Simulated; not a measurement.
Results of a calculation; reference values are marked as such.
Cf LXI, 38 electrons, occupied as [Kr] 4d2 (the NIST ground configuration). Code: a radial shooting solver on a logarithmic mesh with Libxc functionals. Model: non-relativistic Kohn-Sham, PBE, spin-polarised, spherical densities, point nucleus; open shells are filled with parallel spins first (spin-orbit coupling, left out, can overturn this in heavy ions); relativity is left out, which matters for an element this heavy.

Unscreened Slater integrals over Kohn-Sham orbitals (hartree). They are taken over the spin-up orbitals. Empty in this configuration: 5s.

| integral | value |
|---|---|
| F0(4d,4d) | 3.1692 |
| F2(4d,4d) | 1.6156 |
| F4(4d,4d) | 1.1046 |
| F0(4d,4p) | 3.0827 |
| F2(4d,4p) | 1.5684 |
| G1(4d,4p) | 1.8674 |
| G3(4d,4p) | 1.2188 |
| F0(4d,4s) | 3.0508 |
| G2(4d,4s) | 1.4070 |
| F0(4d,3d) | 4.0271 |
| F2(4d,3d) | 1.2454 |
| F4(4d,3d) | 0.63498 |
| G0(4d,3d) | 0.38294 |
| G2(4d,3d) | 0.50125 |
| G4(4d,3d) | 0.40016 |
| F0(4d,5s) | 2.1427 |
| G2(4d,5s) | 0.21671 |
| F0(4p,4p) | 3.0162 |
| F2(4p,4p) | 1.5696 |
| F0(4p,4s) | 2.9872 |
| G1(4p,4s) | 1.9951 |
| F0(4p,3d) | 3.8286 |
| F2(4p,3d) | 1.1027 |
| G1(4p,3d) | 0.35399 |
| G3(4p,3d) | 0.35908 |
| F0(4p,5s) | 2.1194 |
| G1(4p,5s) | 0.22050 |
| F0(4s,4s) | 2.9616 |
| F0(4s,3d) | 3.7512 |
| G2(4s,3d) | 0.33152 |
| F0(4s,5s) | 2.1098 |
| G0(4s,5s) | 0.16338 |
| F0(3d,3d) | 7.0758 |
| F2(3d,3d) | 3.6616 |
| F4(3d,3d) | 2.3693 |
| F0(3d,5s) | 2.4230 |
| G2(3d,5s) | 0.12240 |
| F0(5s,5s) | 1.7857 |

Derived for the open shells (J is the average intra-shell exchange parameter used in DFT+U). 4d: Racah B = F2/49 - 5 F4/441 = 0.02045 hartree, C = 35 F4/441 = 0.08767 hartree, C/B = 4.29, F4/F2 = 0.684, J = (F2 + F4)/14 = 0.1943 hartree.

Run time: the run behind this took 0.16 s on one thread (processor not recorded).
